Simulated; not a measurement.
Values are calculated unless marked as measured or tabulated.
Fractional charge and spin in the 6p shell of nobelium: the spin-up occupation runs from 2 to 3 and the spin-down occupation from 2 to 3; the fullest corner is No3+, [Hg] 5f(up 6.5, down 6.5) 6p(up 3, down 3). Level of theory: scalar-relativistic Kohn-Sham, r2SCAN, spin-polarised, spherical densities, finite nucleus; meta-GGA in the generalised Kohn-Sham scheme; Fermi nuclear charge, rms radius of each element as measured or else 0.836 A^(1/3) + 0.57 fm (a radial shooting solver on a logarithmic mesh with Libxc functionals). Energy (eV) above the fullest corner. The planes named below are the two flat planes that join the four corners, with an edge along up + down = one added electron.

| down \ up | 2 | 2.5 | 3 |
|---|---|---|---|
| 2 | 138.434 | 98.466 | 61.900 |
| 2.5 | 98.466 | 62.225 | 29.318 |
| 3 | 61.900 | 29.318 | 0.000 |

Corners above the fullest one (they belong to No4+ and the next ion): (up 3, down 2) 61.900 eV, (up 2, down 3) 61.900 eV, (up 2, down 2) 138.43 eV. With half an added electron in each spin the energy lies 0.324 eV from the planes, and with half an added electron in spin up alone -1.701 eV. The planes are only a guide here: the flat-plane condition holds for ground states with one frontier orbital, while this shell lies below other occupied shells, so the corners above the fullest one are inner-hole states and not the ground states of those ions.

Cost: 6 timed runs behind this needed 0.4 to 0.42 s of wall time each (median 0.42 s), on one thread (processor not recorded).
